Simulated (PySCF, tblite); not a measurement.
Isomers of C5H10N2SSi, one GFN2-xTB conformer each. Single-point energies are computed at PBE0/pcSseg-1 (PySCF, gas phase, no added dispersion term), electronic only.

**Question.** Rank them by PBE0/pcSseg-1 energy, lowest first (kJ/mol).
A. `[NH2:1][SiH:2]([NH2:3])[CH2:4][c:5]1[cH:6][cH:7][cH:8][s:9]1` with H–N1–Si2–N3 70° and -68°, N1–Si2–N3–H -160° and 61°, N1–Si2–C4–C5 175°, Si2–C4–C5–C6 -96°
B. `[N:1]#[C:2][CH2:3][C:4]1([NH:5][SiH2:6][SH:7])[CH2:8][CH2:9]1` with C2–C3–C4–N5 62°, C3–C4–N5–Si6 140°, C4–N5–Si6–S7 -179°, N5–Si6–S7–H 52°
C. `[CH3:1][CH2:2][c:3]1[cH:4][c:5]([S:6][SiH3:7])[n:8][nH:9]1` with C1–C2–C3–C4 -89°, C4–C5–S6–Si7 -178°

**Answer.** A (0.0), C (142.1), B (153.7).

As drawn, the lowest has an aromatic ring and an Si–C bond, which the highest lacks; the highest has a three-membered ring, a C≡N group and an S–H bond, which the lowest lacks. GFN2-xTB itself gives, in the same order: 53.6, 0.0, 89.2. GFN2-xTB puts CCc1cc(S[SiH3])n[nH]1 lowest instead; measured from each level's own lowest isomer, the values differ by up to 142.1 kJ/mol (CCc1cc(S[SiH3])n[nH]1: 0.0 against 142.1).

**Question.** Which frontier levels, dipoles and rotational constants go with these structures?

**Answer.** 
```csv
SMILES,"HOMO (eV, PBE0/pcSseg-1)",LUMO (eV),dipole (D),"A, B, C (MHz)"
N[SiH](N)Cc1cccs1,-6.29,-0.22,2.05,"2641, 674.4, 619.6"
CCc1cc(S[SiH3])n[nH]1,-6.24,0.30,4.30,"3434, 578.8, 522.6"
N#CCC1(N[SiH2]S)CC1,-7.24,0.17,4.31,"1694, 677.8, 525.1"
```

**Question.** What happens when harmonic zero-point energies from GFN2-xTB frequencies are added?

**Answer.** 
```
               SMILES  ZPE (kJ/mol)  electronic (kJ/mol)  with ZPE (kJ/mol)
    N[SiH](N)Cc1cccs1         374.2                  0.0                0.0
CCc1cc(S[SiH3])n[nH]1         371.5                142.1              139.4
  N#CCC1(N[SiH2]S)CC1         363.6                153.7              143.1
```

The zero-point energies span 10.6 kJ/mol. The order is unchanged.

Wall time of the runs with 19 atoms in the input: PBE0/pcSseg-1 NMR shielding in PySCF (3 runs), 81 s to 1.8 min each. They ran on one thread of Arm Neoverse N1 or Intel Xeon at 2.5 GHz. The hosts were shared with other jobs.
